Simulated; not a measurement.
Input (B3LYP-D3(BJ)/def2-TZVP):

Input:
```yaml
crystal:
  periodic: [false, false, false]
  atoms:
    - {symbol: C, position_ang: [-1.60291188, 0.28070360, -0.13650962]}
    - {symbol: C, position_ang: [-0.26617610, -0.31784761, 0.25638158]}
    - {symbol: O, position_ang: [0.77640922, 0.45180512, -0.35996945]}
    - {symbol: C, position_ang: [2.01254362, 0.05786081, -0.13061105]}
    - {symbol: O, position_ang: [2.35326036, -0.87342440, 0.53747582]}
    - {symbol: H, position_ang: [-1.71906288, 0.26155976, -1.21660568]}
    - {symbol: H, position_ang: [-2.40614346, -0.29202023, 0.31764462]}
    - {symbol: H, position_ang: [-1.66620495, 1.31145330, 0.20110905]}
    - {symbol: H, position_ang: [-0.12081054, -0.29663065, 1.34194532]}
    - {symbol: H, position_ang: [-0.17791251, -1.35703288, -0.07880086]}
    - {symbol: H, position_ang: [2.70629470, 0.73300322, -0.66067404]}
basis:
  gaussian:
    orbitals: def2-TZVP
hamiltonian:
  xc: b3lyp
  dispersion: d3bj
relax: {f_tol: 0.002, max_steps: 150}
```

End of the output:

```
these checks for a lower state are left out or cut short: starts, cluster_reference, orbital_swaps, neighbouring_geometries, increment
integrals: 0.09 GiB planned
1106 factors; their error is unknown
mean field: 0.91 GiB planned
mean field -7306.20613724 eV, -268.4981232190 hartree, gradient 1.4e-5 eV, S^2 0.000000; 0 other end points of the search recorded, 0 dependent functions left out
the calculation of the forces begins
reference -7306.20639842 eV, -268.4981328172 hartree; 20, 20 occupied and 171, 171 virtual orbitals, 1106 factors
relax step   7: F+E_penalty+E_count = -7306.50504932 eV  Δ(F+E_penalty+E_count) = -3.683e-6 eV  max|allowed force component| = 2.275e-3 eV/Å  Δτ_max = 0.0023 Å  (35 SCF iters, accepted)
these checks for a lower state are left out or cut short: starts, cluster_reference, orbital_swaps, neighbouring_geometries, increment
integrals: 0.09 GiB planned
1106 factors; their error is unknown
mean field: 0.91 GiB planned
mean field evaluation 64: about -7306.2058 eV, gradient 5.3e-1 eV
mean field -7306.20614577 eV, -268.4981235326 hartree, gradient 1.4e-5 eV, S^2 0.000000; 0 other end points of the search recorded, 0 dependent functions left out
the calculation of the forces begins
reference -7306.20640695 eV, -268.4981331307 hartree; 20, 20 occupied and 171, 171 virtual orbitals, 1106 factors
relax step   8: F+E_penalty+E_count = -7306.50505037 eV  Δ(F+E_penalty+E_count) = -1.051e-6 eV  max|allowed force component| = 2.487e-3 eV/Å  Δτ_max = 0.0015 Å  (35 SCF iters, accepted)
these checks for a lower state are left out or cut short: starts, cluster_reference, orbital_swaps, neighbouring_geometries, increment
integrals: 0.09 GiB planned
1106 factors; their error is unknown
mean field: 0.91 GiB planned
mean field -7306.20614515 eV, -268.4981235097 hartree, gradient 1.4e-5 eV, S^2 0.000000; 0 other end points of the search recorded, 0 dependent functions left out
the calculation of the forces begins
reference -7306.20640632 eV, -268.4981331078 hartree; 20, 20 occupied and 171, 171 virtual orbitals, 1106 factors
relax step   9: F+E_penalty+E_count = -7306.50505068 eV  Δ(F+E_penalty+E_count) = -3.147e-7 eV  max|allowed force component| = 7.078e-4 eV/Å  Δτ_max = 0.0009 Å  (35 SCF iters, accepted)
integrals: 0.09 GiB planned
1106 factors; their error is unknown
mean field: 0.91 GiB planned
mean field evaluation 96: about -7306.2061 eV, gradient 7.4e-3 eV
mean field -7306.20614515 eV, -268.4981235097 hartree, gradient 1.4e-5 eV, S^2 0.000000; 1 other end points of the search recorded, 0 dependent functions left out
the calculation of the forces begins
reference -7306.20640632 eV, -268.4981331078 hartree; 20, 20 occupied and 171, 171 virtual orbitals, 1106 factors
Total energy: -7306.50531186 eV, -268.5091176837 hartree
Atom 0 at    -1.599339     0.281239    -0.136053 Å, force     0.000011     0.000101     0.000111 eV/Å
Atom 1 at    -0.274887    -0.326573     0.258446 Å, force     0.000055     0.000227    -0.000184 eV/Å
Atom 2 at     0.771671     0.456304    -0.368836 Å, force    -0.000708    -0.000143    -0.000148 eV/Å
Atom 3 at     2.026398     0.063205    -0.132313 Å, force     0.000664    -0.000209     0.000421 eV/Å
Atom 4 at     2.358398    -0.869285     0.545397 Å, force     0.000166     0.000208    -0.000205 eV/Å
Atom 5 at    -1.731309     0.260627    -1.218361 Å, force     0.000287    -0.000181     0.000157 eV/Å
Atom 6 at    -2.413061    -0.284965     0.320187 Å, force     0.000035     0.000182    -0.000055 eV/Å
Atom 7 at    -1.669738     1.315945     0.201069 Å, force    -0.000006    -0.000128     0.000094 eV/Å
Atom 8 at    -0.118587    -0.309358     1.337719 Å, force    -0.000058    -0.000110    -0.000430 eV/Å
Atom 9 at    -0.179785    -1.360326    -0.075977 Å, force    -0.000050     0.000196     0.000140 eV/Å
Atom 10 at     2.719523     0.732617    -0.659893 Å, force    -0.000395    -0.000142     0.000098 eV/Å
Dipole moment:    -0.390087     0.202289    -0.133079 e Å
```
